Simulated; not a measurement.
**Nudged elastic band run: CH4NSb**

The input (input.yaml):

```yaml
crystal:
  periodic: [false, false, false]
  atoms:
    - { symbol: "N", position_ang: [-1.295901, -1.052854, -0.106602] }
    - { symbol: C, position_ang: [-0.539032, -0.221082, -0.700747] }
    - { symbol: Sb, position_ang: [1.494973, 0.50354, -0.120936] }
    - { symbol: H, position_ang: [-0.887248, -1.377382, 0.788929] }
    - { symbol: H, position_ang: [-0.885985, 0.189053, -1.678264] }
    - { symbol: H, position_ang: [1.259841, -0.094285, 1.492769] }
    - { symbol: H, position_ang: [0.853363, 2.05302, 0.324851] }
basis:
  gaussian: { orbitals: def2-SVP }
hamiltonian:
  xc: pbe
  dispersion: d4
neb:
  order_check: false
  images: 5
  f_tol: 0.05
  max_iterations: 60
  final_atoms:
    - { symbol: "N", position_ang: [-0.72758357, -1.53300767, -0.1858245] }
    - { symbol: C, position_ang: [-0.46858573, -0.29007441, -0.30060674] }
    - { symbol: Sb, position_ang: [1.61743783, 0.34841052, 0.05051617] }
    - { symbol: H, position_ang: [-1.73511617, -1.71857365, -0.36193352] }
    - { symbol: H, position_ang: [-1.21164213, 0.50291742, -0.57035794] }
    - { symbol: H, position_ang: [1.26290718, 0.68658411, 1.71687895] }
    - { symbol: H, position_ang: [1.2625936, 2.00375368, -0.34867242] }
  initial_path:
    images:
      - { positions_ang: [[-1.295901, -1.052854, -0.106602], [-0.539032, -0.221082, -0.700747], [1.494973, 0.50354, -0.120936], [-0.887248, -1.377382, 0.788929], [-0.885985, 0.189053, -1.678264], [1.259841, -0.094285, 1.492769], [0.853363, 2.05302, 0.324851]] }
      - { positions_ang: [[-1.17482009, -1.13533542, -0.11879809], [-0.48834397, -0.24800285, -0.68235774], [1.51585841, 0.53311273, -0.14374098], [-1.10254947, -1.29447921, 0.74693212], [-0.90242046, 0.19342586, -1.59763072], [1.33275715, -0.07678428, 1.4578404], [0.81952942, 2.02807316, 0.33775501]] }
      - { positions_ang: [[-1.05373918, -1.21781685, -0.13099419], [-0.43765594, -0.2749237, -0.66396848], [1.53674383, 0.56268547, -0.16654595], [-1.31785094, -1.21157642, 0.70493523], [-0.91885592, 0.19779873, -1.51699744], [1.40567329, -0.05928355, 1.4229118], [0.78569585, 2.00312633, 0.35065903]] }
      - { positions_ang: [[-0.93265826, -1.30029827, -0.14319028], [-0.38696791, -0.30184455, -0.64557922], [1.55762924, 0.5922582, -0.18935093], [-1.5331524, -1.12867364, 0.66293835], [-0.93529138, 0.20217159, -1.43636416], [1.47858944, -0.04178283, 1.38798321], [0.75186227, 1.97817949, 0.36356304]] }
      - { positions_ang: [[-0.86430003, -1.37786807, -0.15740169], [-0.41417385, -0.29792117, -0.53058839], [1.57756544, 0.51097564, -0.10939523], [-1.60047366, -1.32530697, 0.32131439], [-1.0274083, 0.3024202, -1.14769542], [1.40669535, 0.20100615, 1.49761512], [0.92210605, 1.98670422, 0.12615122]] }
      - { positions_ang: [[-0.7959418, -1.45543787, -0.1716131], [-0.44137979, -0.29399779, -0.41559756], [1.59750163, 0.42969308, -0.02943953], [-1.66779492, -1.52194031, -0.02030956], [-1.11952521, 0.40266881, -0.85902668], [1.33480127, 0.44379513, 1.60724704], [1.09234982, 1.99522895, -0.1112606]] }
      - { positions_ang: [[-0.72758357, -1.53300767, -0.1858245], [-0.46858573, -0.29007441, -0.30060674], [1.61743783, 0.34841052, 0.05051617], [-1.73511617, -1.71857365, -0.36193352], [-1.21164213, 0.50291742, -0.57035794], [1.26290718, 0.68658411, 1.71687895], [1.2625936, 2.00375368, -0.34867242]] }
```

Command:

```bash
$ dft run input.yaml --threads 1 --pin off --max-ram 2048MiB --backend cpu --events-out ev --progress --plain --runs-dir out
```

Output, in part (warnings, iteration lines, the closing report on the highest movable image, with atoms numbered from 0):

```
NEB end point (image 0): max|allowed force component| = 1.170e-2 eV/Å (the criterion of neb.relax_end_points is 1.000e-2)
NEB end point (image 6): max|allowed force component| = 1.427e-2 eV/Å (the criterion of neb.relax_end_points is 1.000e-2)
NEB iter   1: max|band force component| = 1.033e1 eV/Å  barrier→ = 2.2139 eV  barrier← = 2.1502 eV  Δτ_max = 0.1954 Å  (209 SCF iters)
NEB iter   2: max|band force component| = 2.314e0 eV/Å  barrier→ = 1.4919 eV  barrier← = 1.4282 eV  Δτ_max = 0.1939 Å  (175 SCF iters)
NEB iter   3: max|band force component| = 1.704e0 eV/Å  barrier→ = 1.3427 eV  barrier← = 1.2791 eV  Δτ_max = 0.1754 Å  (154 SCF iters)
NEB iter   4: max|band force component| = 1.478e0 eV/Å  barrier→ = 1.3107 eV  barrier← = 1.2470 eV  Δτ_max = 0.1970 Å  (142 SCF iters)
NEB iter   5: max|band force component| = 9.762e-1 eV/Å  barrier→ = 0.8821 eV  barrier← = 0.8185 eV  Δτ_max = 0.2000 Å  (164 SCF iters)
NEB iter   6: max|band force component| = 1.022e0 eV/Å  barrier→ = 0.8408 eV  barrier← = 0.7771 eV  Δτ_max = 0.0990 Å  (146 SCF iters)
NEB iter   7: max|band force component| = 9.159e-1 eV/Å  barrier→ = 0.7561 eV  barrier← = 0.6925 eV  Δτ_max = 0.1023 Å  (144 SCF iters)
NEB iter   8: max|band force component| = 6.522e-1 eV/Å  barrier→ = 0.7753 eV  barrier← = 0.7116 eV  Δτ_max = 0.0985 Å  (152 SCF iters)
NEB iter   9: max|band force component| = 1.174e0 eV/Å  barrier→ = 0.8429 eV  barrier← = 0.7792 eV  CI = image 2  Δτ_max = 0.0998 Å  (145 SCF iters)
NEB iter  10: max|band force component| = 9.050e-1 eV/Å  barrier→ = 0.9943 eV  barrier← = 0.9306 eV  CI = image 2  Δτ_max = 0.1553 Å  (147 SCF iters)
NEB iter  11: max|band force component| = 7.427e-1 eV/Å  barrier→ = 1.0650 eV  barrier← = 1.0013 eV  CI = image 2  Δτ_max = 0.1321 Å  (153 SCF iters)
NEB iter  12: max|band force component| = 3.607e-1 eV/Å  barrier→ = 1.0583 eV  barrier← = 0.9947 eV  CI = image 2  Δτ_max = 0.0661 Å  (143 SCF iters)
NEB iter  13: max|band force component| = 2.021e-1 eV/Å  barrier→ = 1.0439 eV  barrier← = 0.9803 eV  CI = image 2  Δτ_max = 0.0207 Å  (141 SCF iters)
NEB iter  14: max|band force component| = 1.463e-1 eV/Å  barrier→ = 1.0434 eV  barrier← = 0.9798 eV  CI = image 2  Δτ_max = 0.0377 Å  (135 SCF iters)
NEB iter  15: max|band force component| = 7.037e-2 eV/Å  barrier→ = 1.0415 eV  barrier← = 0.9779 eV  CI = image 2  Δτ_max = 0.0270 Å  (148 SCF iters)
NEB iter  16: max|band force component| = 5.320e-2 eV/Å  barrier→ = 1.0400 eV  barrier← = 0.9764 eV  CI = image 2  Δτ_max = 0.0135 Å  (141 SCF iters)
NEB iter  17: max|band force component| = 4.206e-2 eV/Å  barrier→ = 1.0392 eV  barrier← = 0.9756 eV  CI = image 2  Δτ_max = 0.0135 Å  (142 SCF iters)
NEB iter  18: max|band force component| = 4.868e-2 eV/Å  barrier→ = 1.0387 eV  barrier← = 0.9751 eV  CI = image 2  Δτ_max = 0.0135 Å  (31 SCF iters)
NEB iter  19: max|band force component| = 5.252e-2 eV/Å  barrier→ = 1.0382 eV  barrier← = 0.9746 eV  CI = image 2  Δτ_max = 0.0135 Å  (31 SCF iters)
NEB iter  20: max|band force component| = 5.161e-2 eV/Å  barrier→ = 1.0378 eV  barrier← = 0.9741 eV  CI = image 2  Δτ_max = 0.0135 Å  (152 SCF iters)
NEB iter  21: max|band force component| = 4.893e-2 eV/Å  barrier→ = 1.0374 eV  barrier← = 0.9737 eV  CI = image 2  Δτ_max = 0.0270 Å  (151 SCF iters)
NEB iter  22: max|band force component| = 8.965e-2 eV/Å  barrier→ = 1.0366 eV  barrier← = 0.9730 eV  CI = image 2  Δτ_max = 0.0270 Å  (30 SCF iters)
NEB iter  23: max|band force component| = 9.992e-2 eV/Å  barrier→ = 1.0360 eV  barrier← = 0.9723 eV  CI = image 2  Δτ_max = 0.0538 Å  (148 SCF iters)
NEB iter  24: max|band force component| = 9.999e-2 eV/Å  barrier→ = 1.0350 eV  barrier← = 0.9713 eV  CI = image 2  Δτ_max = 0.1077 Å  (147 SCF iters)
NEB iter  25: max|band force component| = 2.348e-1 eV/Å  barrier→ = 1.0403 eV  barrier← = 0.9766 eV  CI = image 2  Δτ_max = 0.0541 Å  (141 SCF iters)
NEB iter  26: max|band force component| = 1.374e-1 eV/Å  barrier→ = 1.0333 eV  barrier← = 0.9696 eV  CI = image 2  Δτ_max = 0.0537 Å  (147 SCF iters)
NEB iter  27: max|band force component| = 3.457e-1 eV/Å  barrier→ = 1.0326 eV  barrier← = 0.9689 eV  CI = image 2  Δτ_max = 0.0245 Å  (146 SCF iters)
NEB iter  28: max|band force component| = 1.459e-1 eV/Å  barrier→ = 1.0321 eV  barrier← = 0.9684 eV  CI = image 2  Δτ_max = 0.0208 Å  (142 SCF iters)
NEB iter  29: max|band force component| = 4.857e-2 eV/Å  barrier→ = 1.0319 eV  barrier← = 0.9683 eV  CI = image 2  Δτ_max = 0.0097 Å  (142 SCF iters)
NEB iter  30: max|band force component| = 5.093e-2 eV/Å  barrier→ = 1.0318 eV  barrier← = 0.9681 eV  CI = image 2  Δτ_max = 0.0200 Å  (31 SCF iters)
NEB iter  31: max|band force component| = 3.056e-2 eV/Å  barrier→ = 1.0316 eV  barrier← = 0.9679 eV  CI = image 2  Δτ_max = 0.0000 Å  (284 SCF iters)
Total energy: -9122.00185834 eV, -335.2273851790 hartree
Atom 0 at    -1.083250    -1.179162    -0.008986 Å, force     0.002565    -0.024133    -0.020706 eV/Å
Atom 1 at    -0.535751    -0.200968    -0.518509 Å, force     0.008399     0.018267     0.006810 eV/Å
Atom 2 at     1.640586     0.451086    -0.108792 Å, force    -0.001408    -0.006502     0.002382 eV/Å
Atom 3 at    -1.555455    -1.969534     0.387291 Å, force    -0.002927     0.007709     0.010823 eV/Å
Atom 4 at    -1.023028     0.472560    -1.284249 Å, force    -0.006098     0.000341     0.003007 eV/Å
Atom 5 at     1.377801     0.300835     1.596958 Å, force    -0.001468     0.003235     0.000113 eV/Å
Atom 6 at     1.179108     2.125192    -0.063712 Å, force     0.000937     0.001083    -0.002429 eV/Å
Dipole moment:    -0.295750    -0.252132    -0.016594 e Å
```

The run converged. The band force fell under the threshold earlier too, but the program's further tests of the path sent the band on. A vibrational analysis at the climbing image gives one clearly imaginary mode, 1030i cm⁻¹: a first-order saddle point.

Final band (atoms are numbered from 1 in the order of the input):

```tsv
image	path coordinate (Å)	energy (kcal/mol)	angle H4–N1–C2 (°)
0	0.00	0.0	112
1	0.82	0.5	114
2	1.65	23.8	178
3	2.09	8.2	132
4	2.53	1.7	111
5	2.98	1.5	111
6	3.42	1.5	111
```

The run took 3.3 min on 1 thread of Arm Neoverse V2, with other jobs on the host, peak memory 0.13 GiB.
